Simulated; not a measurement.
CH7B5S⁻, that is [closo-1-(SMe)B5H4]2- with one electron fewer. Total charge -1; doublet. Geometry PBE-D4/def2-SVPD, that of the charge -2 singlet; atoms count from 1.

Cartesian coordinates in Å:
```
B 0.0455 -1.5439 1.1857
B -1.2472 -0.2995 0.8258
B 0.0940 -0.5912 -0.1777
B -0.5958 -0.4642 2.3537
B 0.4850 0.2152 1.2512
H 0.3665 -2.7243 1.3587
H -2.3894 -0.0156 0.4522
S 0.5840 -0.6888 -1.9731
C 0.5590 1.0868 -2.4850
H -0.4553 1.5150 -2.3378
H 0.8476 1.1746 -3.5585
H 1.2678 1.6700 -1.8601
H -0.8833 -0.4430 3.5453
H 1.3213 1.1088 1.4197
```

(1) Estimate the Mulliken populations from the PBE0/def2-TZVPD orbitals of the program.

(2) Where does the spin sit?

(3) And the Mayer bond orders between bonded heavy atoms (over 0.3)?

Results:

(1) 
```tsv
atom	charge (e)	spin (α − β)
B1	-0.42	-0.02
B2	-0.51	0.41
B3	0.44	0.12
B4	0.58	0.14
B5	-0.53	0.23
H6	-0.05	0.00
H7	-0.03	-0.01
S8	-0.43	0.15
C9	-0.51	-0.01
H10	0.18	0.00
H11	0.18	0.00
H12	0.18	0.00
H13	-0.03	-0.01
H14	-0.05	-0.01
```
Mulliken values and Mayer orders depend strongly on the basis. With diffuse functions, as here, like atoms can get unlike values, and bond orders can come out too low or too high.

(2) Summed by element: B 0.88, H -0.02, S 0.15, C -0.01, of 1 unpaired in all. Largest on single atoms: B2 0.41, B5 0.23, S8 0.15.

(3) B1–B2 0.99 (1.83 Å); B1–B3 0.92 (1.66 Å); B1–B4 0.77 (1.72 Å); B1–B5 0.99 (1.81 Å); B2–B3 0.69 (1.70 Å); B2–B4 0.79 (1.67 Å); B2–B5 1.21 (1.86 Å); B3–B5 0.78 (1.69 Å); B3–S8 0.69 (1.86 Å); B4–B5 0.77 (1.69 Å); S8–C9 0.91 (1.85 Å). Values over 0.3 also appear between atoms too far apart for a bond (B1–S8 0.32 at 3.32 Å; B3–B4 0.49 at 2.63 Å); they arise where an orbital or an unpaired electron spreads over both atoms.
